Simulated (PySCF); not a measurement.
## BeAt⁺ at PBE0

Level: PBE0. PySCF, scalar-relativistic core potentials, basis sets Be def2-SVPD, At def2-SVPD with ECP60.

```
state                                                                                                              : ³Π (triplet), unpaired electrons σ ↑, π ↑, a second solution, started from another occupation
bond length                                                                                                        : 258.0 pm
harmonic wavenumber                                                                                                : 359 cm⁻¹
force constant                                                                                                     : 0.655 mdyn/Å
rotational constant Be                                                                                             : 0.2931 cm⁻¹
anharmonicity ωexe                                                                                                 : 2.50 cm⁻¹
vibration–rotation constant αe                                                                                     : 0.00301 cm⁻¹
bond order (Mayer)                                                                                                 : 0.57
dipole moment (positive dipole points towards At; it is taken about the centre of mass and depends on that origin) : -4.24 D
```

These are scalar-relativistic numbers at best; spin–orbit coupling would shift them, the dissociation energy most.
